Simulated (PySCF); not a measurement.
Electrostatic solvation of a mixed set.

Computed with PySCF at PBE0/pcSseg-1, non-relativistic, each on one gas-phase PBE0-D3(BJ)/def2-SVP geometry that isn't relaxed in the solvent. The solvent is an IEF-PCM continuum (Bondi radii, 1.10 Å for H, scaled by 1.2). The model holds no explicit solvent molecules, cavitation or dispersion. Spin–orbit coupling is left out although an atom past zinc is present.

Question: Order them by E(solvent) − E(gas) in chloroform (ε = 4.711), most negative first (kcal/mol).
A. `[SiH3:1][S:2][SiH2:3][GeH2:4][GeH3:5]` with Si1–S2–Si3–Ge4 -65°, S2–Si3–Ge4–Ge5 -36°
B. `[O:1]=[CH:2][c:3]1[cH:4][cH:5][c:6]([F:7])[cH:8][cH:9]1` with O1–C2–C3–C4 -1°
C. `[SH:1][CH:2]1[CH2:3][CH2:4]1` with H–S1–C2–C3 -36°

Answer: B (-4.2), C (-2.8), A (-1.1).

| SMILES | charge | ΔE (kcal/mol) | polarisation term (kcal/mol) | HOMO shift (eV) | dipole gas (D) | dipole solvent (D) | atoms |
| --- | --- | --- | --- | --- | --- | --- | --- |
| O=Cc1ccc(F)cc1 | 0 | -4.2 | -4.8 | +0.09 | 2.31 | 2.89 | 14 |
| SC1CC1 | 0 | -2.8 | -3.0 | -0.05 | 1.66 | 2.02 | 10 |
| [SiH3]S[SiH2][GeH2][GeH3] | 0 | -1.1 | -1.2 | +0.04 | 1.30 | 1.72 | 15 |

The polarisation term is half the interaction of the solute with the induced surface charges.

Time and hardware: 6 timed runs behind this (PBE0/pcSseg-1 NMR shielding; inputs of 10 to 15 atoms) took 5.8 to 79 s of wall time each (median 16 s), on one thread of Arm Neoverse N1 (where recorded). Some hosts were shared with other jobs, which can slow a run.
